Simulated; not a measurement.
Values are calculated unless marked as measured or tabulated.
Species: Sn1.75+. Configuration: [Kr] 4d10 5s2 5p(up 0.25, down 0) (fractional occupations, a model configuration). Code: a radial shooting solver on a logarithmic mesh with Libxc functionals. Model: scalar-relativistic Kohn-Sham, r2SCAN, spin-polarised, spherical densities, finite nucleus; meta-GGA in the generalised Kohn-Sham scheme; Fermi nuclear charge, rms radius 4.6519 fm.

Normalised radial functions P(r) = r R(r), r in bohr:

r         4p down    5p up
0.001337   0.0016   0.0005
0.002059   0.0035   0.0011
0.003171   0.0075   0.0023
0.004885   0.0160   0.0048
0.007524   0.0338   0.0102
0.01159    0.0692   0.0210
0.01785    0.1349   0.0408
0.0275     0.2412   0.0730
0.04236    0.3728   0.1127
0.06524    0.4411   0.1328
0.1005     0.2659   0.0787
0.1548    -0.2411  -0.0755
0.2384    -0.6650  -0.1985
0.3673    -0.2348  -0.0512
0.5657     0.8416   0.2659
0.8714     1.1912   0.2229
1.342      0.6011  -0.2761
2.068      0.1206  -0.6721
3.185      0.0081  -0.5588
4.906      0.0001  -0.1939
7.556      0.0000  -0.0227

4p down: eigenvalue -107.28 eV, 2 radial nodes at r = 0.129, 0.406 bohr, <r> = 0.887 bohr, 90 % of the charge inside 1.30 bohr. 5p up: eigenvalue -15.822 eV, 3 radial nodes at r = 0.128, 0.394, 1.08 bohr, <r> = 2.69 bohr, 90 % of the charge inside 3.94 bohr.

Timing: the calculation behind this took 0.19 s on one thread (processor not recorded).
